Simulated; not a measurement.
Results of a calculation; reference values are marked as such.
Species: Fr2+. Configuration: [Hg] 6p5. Code: a radial shooting solver on a logarithmic mesh with Libxc functionals. Model: scalar-relativistic Kohn-Sham, PBE, spin-polarised, spherical densities, finite nucleus; open shells are filled with parallel spins first (spin-orbit coupling, left out, can overturn this in heavy ions); Fermi nuclear charge, rms radius 5.6951 fm; hard spherical wall at 12 bohr.

Normalised radial functions P(r) = r R(r), r in bohr:

r          5d down  6s down
0.0006762   0.0000   0.0385
0.0009237   0.0000   0.0478
0.001272    0.0000   0.0590
0.001738    0.0001   0.0713
0.002393    0.0002   0.0849
0.00327     0.0004   0.0976
0.004467    0.0009   0.1074
0.006151    0.0022   0.1101
0.008404    0.0049   0.0999
0.01157     0.0111   0.0694
0.01581     0.0239   0.0154
0.02177     0.0506  -0.0612
0.02975     0.0992  -0.1357
0.04096     0.1821  -0.1671
0.05596     0.2931  -0.1026
0.07707     0.3993   0.0658
0.1053      0.4026   0.2210
0.145       0.1862   0.1729
0.1981     -0.2312  -0.1178
0.2706     -0.5808  -0.3324
0.3727     -0.4561  -0.0875
0.5091      0.1988   0.3890
0.7011      0.9225   0.4115
0.9578      1.1284  -0.2005
1.319       0.8000  -0.8161
1.802       0.3641  -0.8582
2.482       0.0985  -0.4872
3.39        0.0150  -0.1583
4.669       0.0010  -0.0253
6.378       0.0000  -0.0018
8.784       0.0000  0.0000
12          0.0000  0.0000

5d down: eigenvalue -73.647 eV, 2 radial nodes at r = 0.169, 0.470 bohr, <r> = 1.03 bohr, 90 % of the charge inside 1.52 bohr. 6s down: eigenvalue -43.480 eV, 5 radial nodes at r = 0.0170, 0.0690, 0.177, 0.394, 0.880 bohr, <r> = 1.73 bohr, 90 % of the charge inside 2.47 bohr.

Cost: the calculation behind this took 0.38 s of wall time on one thread (processor not recorded).
